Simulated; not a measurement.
`N[SiH](F)OCF` → `[CH2]F`• + `N[SiH]([O])F`•  (homolysis of the C–O bond)

Computed with an electronic-structure code on PBE0-D4/def2-TZVP structures; ΔE is electronic, products minus reactants. CBS: MP2 limit from def2 TZ/QZ plus the TZ coupled-cluster correction, frozen cores. This one scheme is used for every species. DFT in def2-TZVPP. Open shells (•) are unrestricted, without spin–orbit coupling. Each species was taken in one conformer, which may not be the lowest.

CCSD(T)/CBS gives +4.84 eV.

**Question.** Another level gave +4.75 eV. Which?
A. HF/def2-TZVPP
B. ωB97M-V/def2-TZVPP
C. PBE-D4/def2-TZVPP
D. r2SCAN/def2-TZVPP

**Answer.** B. ωB97M-V 4.75, PBE-D4 4.36, r2SCAN 4.26, HF/def2-TZVPP 3.32 eV.

Largest T1 diagnostic among the species: 0.025.

From PBE to PBE0 (25 % exact exchange), in def2-TZVPP and without D4, ΔE moves by +0.19 eV. In def2-TZVPP, CCSD(T) changes the Hartree–Fock value by +1.40 eV (the triples alone add +0.09 eV) and MP2 changes it by +1.86 eV; breaking electron pairs costs correlation energy, which Hartree–Fock lacks.

CCSD(T)/CBS has its own doubt, a few kJ/mol and more with outer-core shells, so smaller differences from it don't rank the levels.

Wall times of runs on species here (4 to 11 atoms): PBE-D4/def2-TZVPP single point (3 runs), 0.9 to 6 s each; PBE0-D4/def2-TZVP relaxation (3 runs), 4.9 s to 2.8 min each. They ran on 2 to 4 threads of AMD EPYC 7R13 or Arm Neoverse V2 (where recorded). Some hosts were shared with other jobs. The program was a development build.
